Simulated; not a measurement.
A set of 12 reactions (substitution), with CCSD(T)/CBS values in kJ/mol:

| reaction | ΔE |
| --- | --- |
| `C[Se][SnH3]` + `O[AsH2]` → `CO[AsH2]` + `[SeH][SnH3]` | 36.9 |
| `CCCCCCCC` + H₂S → `CCCCCS` + `CCC` | 8.2 |
| `[NH2][AlH][CH2]C=[Se]` + H–F → `FCC=[Se]` + `[NH2][AlH2]` | 124.0 |
| `C[O][GeH]` + CH₃OH → `COC` + `[OH][GeH]` | -12.1 |
| `CCCCCC(C)(C)C` + `[NH2][GeH2][F]` → `C[NH][GeH2][F]` + `CCCCCC(C)C` | 45.9 |
| `C[Si](O)(F)[TeH]` + `[Cl][SnH2][SeH]` → `C[Se][SnH2][Cl]` + `O[SiH](F)[TeH]` | 62.1 |
| `CC(Br)(Br)Br` + `CO[Si](F)(F)S` → `CO[Si](F)(F)SC` + `BrC(Br)Br` | 30.3 |
| `C[CH2][Ga]([F])[F]` + `Cl[SiH2][SeH]` → `C[Se][SiH2]Cl` + `[CH3][Ga]([F])[F]` | -14.9 |
| `C[SiH2][Al]([CH3])[Cl]` + `CC(O)(O)F` → `COC(C)(O)F` + `[CH3][Al]([SiH3])[Cl]` | 87.7 |
| `C[CH2][Mg][CH3]` + `NBN` → `CCNBN` + `[CH3][MgH]` | 39.1 |
| `OC[NH][GeH3]` + `O=CO` → `O=COCO` + `[NH2][GeH3]` | -4.5 |
| `CCCC(C)C` + `CCC(=O)O` → `CCC(=O)OC` + `CCCCC` | 48.7 |

Computed with an electronic-structure code on PBE0-D4/def2-TZVP structures; ΔE is electronic, products minus reactants. CBS: MP2 limit from def2 TZ/QZ plus the TZ coupled-cluster correction, frozen cores. This one scheme is used for every species. DFT in def2-TZVPP. B3LYP here is the variant with VWN-RPA as its local correlation; programs differ in this. Elements past krypton have def2 core potentials. For As, Br, Ga, Ge, Mg, Se, Sn, Te outer-core shells are correlated without core-valence functions, which leaves a few kJ/mol of doubt a bond. Scalar relativity is left out up to krypton. One conformer a species, not always the lowest.

Q: Give the mean, mean absolute and largest difference (level minus CCSD(T)/CBS, kJ/mol) for: PBE-D4, B3LYP-D4, ωB97X-V, ωB97M-V, B2PLYP, PBE, HF/def2-TZVPP, CCSD(T)/def2-TZVPP, HF/def2-QZVPP, MP2/def2-QZVPP, SCS-MP2/def2-QZVPP, HF/CBS(def2), MP2/CBS(def2), CCSD/CBS(def2). (Estimate.)

A: the program gave:
```
             level   mean  mean absolute  largest
            PBE-D4   -3.6            4.0    -10.4
          B3LYP-D4   -5.4            5.7    -11.0
           ωB97X-V   -5.5            5.8    -18.2
           ωB97M-V   -2.8            3.5    -10.2
            B2PLYP   -4.8            4.8    -12.4
               PBE   -5.2            5.4    -13.9
     HF/def2-TZVPP  -11.4           12.1    -36.0
CCSD(T)/def2-TZVPP   -2.1            2.7     -8.1
     HF/def2-QZVPP  -11.5           12.2    -35.9
    MP2/def2-QZVPP    2.9            4.5     11.8
SCS-MP2/def2-QZVPP   -1.4            1.9     -5.0
      HF/CBS(def2)  -11.5           12.2    -35.9
     MP2/CBS(def2)    3.8            5.3     14.9
    CCSD/CBS(def2)   -0.7            1.5     -4.6
```

The largest T1 diagnostic in the set is 0.017, for `[NH2][AlH][CH2]C=[Se]` (customary mark 0.02).

CCSD(T)/CBS is a level of theory with its own doubt, and the functionals carry their triple-zeta basis error, so these figures describe this set and don't rank the functionals.

Wall-clock times of runs on species here (2 to 29 atoms): PBE-D4/def2-TZVPP single point (48 runs), 0.2 to 15 s each on 2 to 6 threads, plus one NVIDIA H100 GPU for 8 of the runs; B97M-V/def2-TZVPP single point (39 runs), 0.45 to 24 s each on 2 to 6 threads, plus one NVIDIA H100 GPU for 4 of the runs; PBE0-D4/def2-TZVP relaxation (48 runs), 0.6 to 97 s each on 2 to 6 threads, plus one NVIDIA H100 GPU for 10 of the runs; PBE0-D4/def2-TZVP vibrational analysis (35 runs), 1.2 s to 6.6 min each on 2 to 4 threads, plus one NVIDIA H100 GPU for 2 of the runs. They ran on various AMD EPYC, Arm Neoverse and Intel Xeon processors (where recorded). Some hosts and some GPUs were shared with other jobs. The program was a development build.
